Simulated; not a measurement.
```yaml
crystal:
  periodic: [false, false, false]
  atoms:
    - {symbol: Ti, position_ang: [-0.384134, -0.788306, 0.251547]}
    - {symbol: O, position_ang: [-0.492459, -1.215499, 2.001727]}
    - {symbol: C, position_ang: [-1.502546, -1.151569, 2.979442]}
    - {symbol: C, position_ang: [-1.425054, 0.154729, 3.763650]}
    - {symbol: H, position_ang: [-2.504380, -1.250726, 2.495628]}
    - {symbol: H, position_ang: [-1.384968, -2.021379, 3.668047]}
    - {symbol: H, position_ang: [-2.220919, 0.203369, 4.535420]}
    - {symbol: H, position_ang: [-0.441550, 0.249751, 4.267964]}
    - {symbol: H, position_ang: [-1.540030, 1.018642, 3.077567]}
    - {symbol: O, position_ang: [1.373128, -0.160907, 0.128926]}
    - {symbol: C, position_ang: [2.502285, -0.912557, 0.507671]}
    - {symbol: C, position_ang: [3.789322, -0.144925, 0.220340]}
    - {symbol: H, position_ang: [2.448610, -1.164050, 1.596439]}
    - {symbol: H, position_ang: [2.515712, -1.892623, -0.032612]}
    - {symbol: H, position_ang: [4.678438, -0.737880, 0.519011]}
    - {symbol: H, position_ang: [3.878085, 0.089289, -0.861000]}
    - {symbol: H, position_ang: [3.811058, 0.813880, 0.778602]}
    - {symbol: O, position_ang: [-2.133127, -0.295690, -0.158045]}
    - {symbol: C, position_ang: [-2.793641, 0.927094, -0.107348]}
    - {symbol: C, position_ang: [-1.781339, 2.056221, -0.296705]}
    - {symbol: O, position_ang: [-0.639615, 1.662288, 0.457780]}
    - {symbol: C, position_ang: [0.417311, 2.606500, 0.484022]}
    - {symbol: H, position_ang: [-3.307043, 1.053371, 0.878478]}
    - {symbol: H, position_ang: [-3.581862, 1.004035, -0.894183]}
    - {symbol: H, position_ang: [-2.178766, 3.033804, 0.063688]}
    - {symbol: H, position_ang: [-1.497430, 2.168087, -1.370985]}
    - {symbol: H, position_ang: [0.692524, 2.934658, -0.544307]}
    - {symbol: H, position_ang: [0.130772, 3.500113, 1.082973]}
    - {symbol: H, position_ang: [1.286005, 2.092481, 0.931945]}
    - {symbol: O, position_ang: [-0.281217, -2.429103, -0.574430]}
    - {symbol: C, position_ang: [-0.581005, -2.653679, -1.924726]}
    - {symbol: C, position_ang: [0.214103, -1.697319, -2.801918]}
    - {symbol: O, position_ang: [-0.130624, -0.375911, -2.398680]}
    - {symbol: C, position_ang: [0.769453, 0.603272, -2.875512]}
    - {symbol: H, position_ang: [-1.671946, -2.502509, -2.115719]}
    - {symbol: H, position_ang: [-0.331025, -3.702698, -2.209945]}
    - {symbol: H, position_ang: [-0.013622, -1.850722, -3.885414]}
    - {symbol: H, position_ang: [1.306883, -1.871055, -2.648639]}
    - {symbol: H, position_ang: [1.782587, 0.475081, -2.431135]}
    - {symbol: H, position_ang: [0.843795, 0.578742, -3.987713]}
    - {symbol: H, position_ang: [0.378222, 1.593714, -2.571881]}
basis:
  gaussian: {orbitals: def2-SVPD, fitting: {mean_field: def2-universal-jkfit}}
magnetization: {spin_polarized: true, initial_magnetization: 2}
hamiltonian: {xc: {name: LC-wPBE}}
smearing: {width: 0.1}
output: {forces: true}
```

```sh
$ dft run in.yaml --threads 2 --pin off --events-out ev --progress --plain --max-ram 22528MiB --backend cuda --devices 0, --max-vram 18GiB
```

Output, abridged:

```
Error: YAML parse error: error: line 49 column 1: unknown field `smearing`, expected one of crystal, accuracy, basis, kpoints, hamiltonian, magnetization, projection, total_charge, correlation, batch, efield, external_charges, scf, relax, neb, saddle, md, ramp, phonons, dielectric, real_time, elastic, magnetic_configurations, gw, evaluate, workflow, output, checkpoint, execution
47 | magnetization: {spin_polarized: true, initial_magnetization: 2}
48 | hamiltonian: {xc: {name: LC-wPBE}}
49 | smearing: {width: 0.1}
50 | output: {forces: true}
```

Task: Something in this input is off. What?

Result: The input holds a key that doesn't belong there. The input was rejected before any iteration.

The calculation behind this (41 atoms in its input) lasted 0.05 s of wall time on one NVIDIA H100 GPU, with 2 threads of AMD EPYC 7R13. The host and GPU were shared, and the program was a development build.
